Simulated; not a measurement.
Molecule: CH2N, net charge 0, doublet state. 
Geometry from a B3LYP-D3(BJ)/def2-TZVP optimisation:
SMILES: [CH2][N]
```xyz
4

C     -0.0120     0.0143    -0.5005
N      0.0177    -0.0210     0.7362
H      0.8654     0.3150    -1.0886
H     -0.9171    -0.2537    -1.0620
```
Charge 0, spin multiplicity 2.

Basis-set convergence of Hartree-Fock and CCSD(T) correlation energies (hartree) with the program. Cores are frozen in the correlated levels unless marked. Open shells are spin-unrestricted. Spin-orbit coupling is left out. No relativistic terms.

The UHF reference is spin-contaminated (<S^2> 0.18 over the pure value in the largest basis). 

```tsv
basis	functions	E(HF)	E(corr, CCSD(T))
cc-pVDZ	38	-93.44034	-0.29239
cc-pVTZ	88	-93.46588	-0.35675
cc-pVQZ	170	-93.47240	-0.37668
```

Extrapolating the two largest sets (X = 3 and 4) as X^-3: E(corr) = (64·(-0.37668) - 27·(-0.35675))/37 = -0.3912 Eh, an estimate of the basis-set limit. The largest set recovers 96.3 % of it, the smallest 74.7 %.
